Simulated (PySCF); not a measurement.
Isomers of C3H9FN2Si2, one GFN2-xTB conformer each. Single-point energies are computed at CAM-B3LYP/def2-SVPD (PySCF, gas phase, no added dispersion term), electronic only.

Problem. Rank them by CAM-B3LYP/def2-SVPD energy, lowest first (kJ/mol).
A. `[CH2:1]=[C:2]([F:3])[CH2:4][N:5]1[SiH2:6][NH:7][SiH2:8]1` with C1–C2–C4–N5 -100°, C2–C4–N5–Si6 -78°
B. `[N:1]#[C:2][SiH2:3][CH2:4][CH2:5][NH:6][SiH2:7][F:8]` with C2–Si3–C4–C5 55°, Si3–C4–C5–N6 58°, C4–C5–N6–Si7 -133°, C5–N6–Si7–F8 178°
C. `[H]/[N:1]=[CH:2]\[CH:3]=[CH:4]/[N:5]([SiH3:6])[SiH2:7][F:8]` with N1–C2–C3–C4 -177°, C3–C4–N5–Si6 29°, C4–N5–Si7–F8 7°

Solution. B (0.0), C (56.4), A (73.5).

As drawn, the lowest has a C≡N group, an Si–F bond and an Si–C bond, which the highest lacks; the highest has a four-membered ring and a C=C bond outside aromatic rings, which the lowest lacks. GFN2-xTB itself gives, in the same order: 78.4, 0.0, 63.3. GFN2-xTB puts [H]/N=C\C=C/N([SiH3])[SiH2]F lowest instead; measured from each level's own lowest isomer, the values differ by up to 78.4 kJ/mol (N#C[SiH2]CCN[SiH2]F: 78.4 against 0.0).

Problem. Which frontier levels, dipoles and rotational constants go with these structures?

Solution. 
```
                      SMILES  HOMO (eV, CAM-B3LYP/def2-SVPD)  LUMO (eV)  dipole (D)       A, B, C (MHz)
         N#C[SiH2]CCN[SiH2]F                           -8.74       0.49        4.22  1942, 765.1, 669.6
[H]/N=C\C=C/N([SiH3])[SiH2]F                           -7.86      -0.01        3.19  2352, 803.0, 626.2
     C=C(F)CN1[SiH2]N[SiH2]1                           -8.09       0.34        1.37   2446, 1027, 833.2
```

Time and hardware: 3 timed runs behind this (TDDFT CAM-B3LYP/def2-SVPD; inputs of 17 atoms) took 71 s to 3.6 min of wall time each, on one thread of AMD EPYC or Arm Neoverse V2 (where recorded). Some hosts were shared with other jobs, which can slow a run.
